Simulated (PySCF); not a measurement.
Isomers of C3H11B2N, mass 83.108 u with the commonest isotopes. Computed with PBE0-D3(BJ)/def2-SVP geometry optimisation, gas phase in PySCF. One conformer each, none proved a minimum here; rigid rotors.

Problem. Order these by rotational constant A, largest first.
A. `[CH3:1][BH:2][NH:3][B:4]([CH3:5])[CH3:6]` with C1–B2–N3–B4 -179°
B. `[BH2:1][NH:2][BH:3][CH:4]([CH3:5])[CH3:6]` with B1–N2–B3–C4 179°, N2–B3–C4–C5 125°
C. `[BH2:1][N:2]([BH2:3])[CH:4]([CH3:5])[CH3:6]` with B1–N2–C4–C5 118°
D. `[BH2:1][NH:2][BH:3][CH2:4][CH2:5][CH3:6]` with B1–N2–B3–C4 178°, N2–B3–C4–C5 152°, B3–C4–C5–C6 176°
E. `[BH2:1][CH2:2][BH:3][N:4]([CH3:5])[CH3:6]` with H–B1–C2–B3 -81° and 94°, B1–C2–B3–N4 -83°
F. `[CH3:1][BH:2][CH2:3][BH:4][NH:5][CH3:6]` with C1–B2–C3–B4 -85°, B2–C3–B4–N5 -92°, C3–B4–N5–C6 179°

Solution. D (17711 MHz), F (7742 MHz), B (7076 MHz), A (6608 MHz), E (6257 MHz), C (4728 MHz).

Problem. Order these by dipole moment, smallest first.
A. `[BH2:1][N:2]([BH2:3])[CH:4]([CH3:5])[CH3:6]` with B1–N2–C4–C5 118°
B. `[BH2:1][CH2:2][BH:3][N:4]([CH3:5])[CH3:6]` with H–B1–C2–B3 -81° and 94°, B1–C2–B3–N4 -83°
C. `[CH3:1][BH:2][NH:3][B:4]([CH3:5])[CH3:6]` with C1–B2–N3–B4 -179°
D. `[BH2:1][NH:2][BH:3][CH:4]([CH3:5])[CH3:6]` with B1–N2–B3–C4 179°, N2–B3–C4–C5 125°

Solution. C (1.02 D), D (1.62 D), A (1.76 D), B (2.32 D).

Problem. Order these by out-of-plane moment Σ m c² = (Ia + Ib − Ic)/2, largest first.
A. `[BH2:1][CH2:2][BH:3][N:4]([CH3:5])[CH3:6]` with H–B1–C2–B3 -81° and 94°, B1–C2–B3–N4 -83°
B. `[CH3:1][BH:2][NH:3][B:4]([CH3:5])[CH3:6]` with C1–B2–N3–B4 -179°
C. `[BH2:1][N:2]([BH2:3])[CH:4]([CH3:5])[CH3:6]` with B1–N2–C4–C5 118°
D. `[BH2:1][NH:2][BH:3][CH2:4][CH2:5][CH3:6]` with B1–N2–B3–C4 178°, N2–B3–C4–C5 152°, B3–C4–C5–C6 176°
E. `[BH2:1][NH:2][BH:3][CH:4]([CH3:5])[CH3:6]` with B1–N2–B3–C4 179°, N2–B3–C4–C5 125°
F. `[CH3:1][BH:2][CH2:3][BH:4][NH:5][CH3:6]` with C1–B2–C3–B4 -85°, B2–C3–B4–N5 -92°, C3–B4–N5–C6 179°

Solution. C (52.17 u·Å²), A (23.74 u·Å²), F (20.45 u·Å²), E (16.90 u·Å²), D (6.81 u·Å²), B (4.66 u·Å²).

```tsv
SMILES	point group	Ia (u·Å²)	Ib (u·Å²)	Ic (u·Å²)	κ	μa (D)	μb (D)	μc (D)
BN(B)C(C)C	Cs	106.89	192.76	195.30	-0.97	1.72	0.07	0.37
CBNB(C)C	near Cs	76.48	292.54	359.71	-0.88	0.05	1.02	0.00
BNBCCC	C1	28.53	431.50	446.42	-1.00	0.90	1.39	0.16
CBCBNC	C1	65.27	339.27	363.65	-0.97	1.59	0.07	0.63
BCBN(C)C	C1	80.77	231.06	264.35	-0.87	2.07	0.84	0.64
BNBC(C)C	near Cs	71.43	293.69	331.32	-0.93	0.81	0.13	1.40
```

Timing: 6 timed runs behind this (PBE0-D3(BJ)/def2-SVP geometry optimisation; inputs of 17 atoms) took 33 s to 2.2 min of wall time each (median 42 s), on one thread of Arm Neoverse V1 or Arm Neoverse V2 (where recorded). Some hosts were shared with other jobs, which can slow a run.
